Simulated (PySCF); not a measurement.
CH12N2Si4.
SMILES with atom numbers: `[SiH3:1][NH:2][Si@@H:3]1[CH2:4][SiH2:5][N:6]1[SiH3:7]`

Cartesian coordinates in Å at the GFN2-xTB level; atoms count from 1:
```
atom  x, y, z in Å
Si1   -2.592    1.213    0.608
N2    -1.800   -0.290    0.277
Si3   -0.380   -0.494   -0.684
C4     0.403   -2.229   -0.568
Si5    1.939   -1.421    0.221
N6     1.111    0.114    0.027
Si7    1.549    1.705    0.531
H8    -1.798    2.119    1.445
H9    -2.864    1.832   -0.686
H10   -3.828    0.839    1.303
H11   -1.949   -1.008    0.967
H12   -0.639    0.098   -1.994
H13   -0.121   -2.946    0.055
H14    0.580   -2.706   -1.526
H15    2.193   -1.751    1.625
H16    3.170   -1.472   -0.567
H17    0.775    2.651   -0.276
H18    1.253    1.896    1.959
H19    2.990    1.859    0.308
```

Definitions: NICS(0) = −σiso at the ring centroid; NICS(1) = −σiso and NICS(1)zz = −σzz at ±1 Å along the ring normal z. Level: GIAO PBE0/pcSseg-1 (PySCF, non-relativistic, gas phase) on the GFN2-xTB geometry, one conformer.

Ring bond lengths (Å), with Mayer bond orders in brackets: Si3–C4 1.907 (0.90), C4–Si5 1.906 (0.92), Si5–N6 1.755 (0.92), N6–Si3 1.761 (0.88).

**Question.** Give the NICS values of each ring in ppm.

**Answer.** 
```
         ring                                                      type  NICS(0)  NICS(1), two faces  NICS(1)zz, two faces  rms pucker (Å)  centre to ring atoms, mean (Å)
Si3–C4–Si5–N6  4-membered ring with N and 2 Si; formal bonds all single     -3.8         -2.4 / -1.9             1.3 / 3.1            0.01                            1.29
```

**Question.** What can be read from them?

**Answer.** 
- Si3–C4–Si5–N6: mean NICS(1)zz 2.2 ppm, near zero. Si3, C4, Si5 have four or more neighbours, and the NICS criterion for π rings isn't applied.

**Question.** What is the mean of the two in-plane components of NICS at the second NICS(1) probe listed for ring Si3–C4–Si5–N6, 1 Å off the ring?

**Answer.** The isotropic value is a third of the trace: (3 × -1.9 − (3.1))/2 = -4.4 ppm.

The PBE0/pcSseg-1 NMR shielding run behind this (19 atoms in its input) took 48 s (wall time) on one thread of Arm Neoverse V2, with a peak memory of 0.93 GiB. The host was shared with other jobs, which can slow a run.
